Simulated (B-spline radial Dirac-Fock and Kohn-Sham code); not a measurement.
These are calculated numbers from a B-spline atomic structure program; the model is Dirac-Fock ΔSCF + Breit + QED. Free atoms and ions in their tabulated ground configurations, energies from the vacuum level.

Q: Order these levels by binding energy, lowest first.
A. At⁷⁺ 3d5/2
B. Gd⁷⁺ 3p1/2
C. U⁴⁺ 4p1/2
D. Os⁶⁺ 3d5/2
E. Hs⁺ 4s
F. Rh 2s

A: C (1330.2 eV), B (1810.3 eV), D (2057.4 eV), E (2649.8 eV), A (2880.0 eV), F (3426.9 eV).
